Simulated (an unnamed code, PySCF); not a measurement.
Members of the series B-XY, Y = fluoro; each row names its spin state. All species are isolated molecules in the gas phase. One relaxed conformer stands for each flexible species; it need not be the lowest. Strings in code marks are SMILES.

Quantity: adiabatic spin-state energy, in kcal/mol. For a triplet the (2e,2o) space is a single restricted open-shell determinant. The restricted reference of `F[B-]F`, `F[B-]Cl` and `F[B-]S` is unstable towards unrestricted orbitals. Levels without diffuse functions put anions too high.

Level 1: frozen-core fic-MRCISD+Q@CASSCF(2e,2o)/aug-cc-pVTZ // B3LYP-D3(BJ)/def2-TZVPD (unnamed code)
Level 2: CAM-B3LYP/aug-cc-pVTZ // B3LYP-D3(BJ)/def2-TZVPD (unnamed code)
Level 3: LDA/aug-cc-pVTZ // B3LYP-D3(BJ)/def2-TZVPD (unnamed code)
Level 4: BP86/6-31G* // B3LYP-D3(BJ)/def2-TZVPD (PySCF)

```json
[
 {"species": "`F[B-]S`: multiplicity 3 minus multiplicity 1", "level 1": "33.0", "level 2": "29.2", "level 3": "25.9", "level 4": "22.7"},
 {"species": "`F[B-]Cl`: multiplicity 3 minus multiplicity 1", "level 1": "40.5", "level 2": "38.4", "level 3": "___", "level 4": "40.6"},
 {"species": "`F[B-]F`: multiplicity 3 minus multiplicity 1", "level 1": "46.3", "level 2": "___", "level 3": "40.7", "level 4": "___"}
]
```

### Question
What belongs in the gaps?

### Answer

- `F[B-]Cl`: multiplicity 3 minus multiplicity 1, level 3: 35.3
- `F[B-]F`: multiplicity 3 minus multiplicity 1, level 2: 44.1
- `F[B-]F`: multiplicity 3 minus multiplicity 1, level 4: 45.9
